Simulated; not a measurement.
By single points with B3LYP-D3(BJ)/def2-SVP it is the lowest of the spin states computed. This state lies 0.43 eV below the broken-symmetry singlet at the restricted geometry.

B3LYP has the VWN-RPA correlation part, as in Gaussian. 

Cartesian coordinates (Å):
```xyz
70

O     -1.0128    -1.0125     1.0116
C     -1.0311     1.0513    -1.0502
C      1.0505    -1.0314    -1.0507
C      1.0501     1.0493     1.0320
C     -1.8137    -1.8127    -0.0095
C     -1.7941    -0.0003    -1.8026
C     -1.8136     0.0079     1.8128
C     -1.7941     1.8027     0.0020
C     -0.0017    -1.7937    -1.8030
C      0.0074    -1.8141     1.8124
C      0.0108     1.8142    -1.8125
C     -0.0016     1.8012     1.7953
C      1.8017    -1.7951     0.0012
C      1.8138     0.0102    -1.8130
C      1.8016    -0.0030     1.7949
C      1.8137     1.8127    -0.0088
C     -2.6576    -0.8705    -0.8633
C     -2.6577     0.8626     0.8714
C     -0.8722    -2.6570    -0.8637
C     -0.8816    -0.8805    -2.6790
C     -0.8721     0.8613     2.6578
C     -0.8815     2.6782     0.8830
C      0.8614    -2.6584     0.8706
C      0.8614    -0.8732     2.6574
C      0.8861     0.8862    -2.6835
C      0.8862     2.6844    -0.8839
C      2.6779    -0.8832     0.8822
C      2.6846     0.8849    -0.8843
C     -3.5628    -0.0043     0.0044
C     -0.0063    -3.5628     0.0036
C      0.0010     0.0018    -3.5663
C     -0.0061    -0.0069     3.5627
C      0.0012     3.5663     0.0016
C      3.5663    -0.0007     0.0008
H     -2.4669    -2.4657     0.6164
H     -2.5322     0.4874    -2.5096
H     -2.4668    -0.6185     2.4653
H     -2.5322     2.5103    -0.4851
H      0.4855    -2.5319    -2.5103
H     -0.6193    -2.4671     2.4649
H     -0.4956     2.5291    -2.5271
H      0.4860     2.5078     2.5340
H      2.5088    -2.5334    -0.4863
H      2.5283    -0.4964    -2.5278
H      2.5086     0.4840     2.5335
H      2.5283     2.5267     0.4986
H     -3.2762    -1.5563    -1.4848
H     -3.2762     1.4836     1.5578
H     -1.5585    -3.2750    -1.4852
H     -1.5272    -1.5256    -3.3185
H     -1.5583     1.4822     3.2766
H     -1.5269     3.3171     1.5289
H      1.4822    -3.2774     1.5567
H      1.4821    -1.5599     3.2759
H      1.5273     1.5272    -3.3287
H      1.5274     3.3301    -1.5242
H      3.3166    -1.5291     1.5278
H      3.3306     1.5260    -1.5246
H     -4.2012     0.6378    -0.6372
H     -4.2379    -0.6300     0.6295
H      0.6353    -4.2014    -0.6383
H     -0.6322    -4.2377     0.6286
H      0.6297    -0.6347    -4.2265
H     -0.6354     0.6310    -4.2263
H      0.6356     0.6343     4.2018
H     -0.6319    -0.6326     4.2371
H      0.6300     4.2256     0.6391
H     -0.6349     4.2274    -0.6266
H      4.2261     0.6275     0.6382
H      4.2269    -0.6371    -0.6277
```
Charge 0, spin multiplicity 3.

Question: What is the computed total energy, dipole moment and highest occupied spin orbital (B3LYP-D3(BJ)/def2-SVP // PBE-D3(BJ)/def2-SVP)?

Answer: 
The total energy is -1353.5028 Ha and the dipole moment is 6.59 D. The highest occupied spin orbital comes out as -3.03 eV.
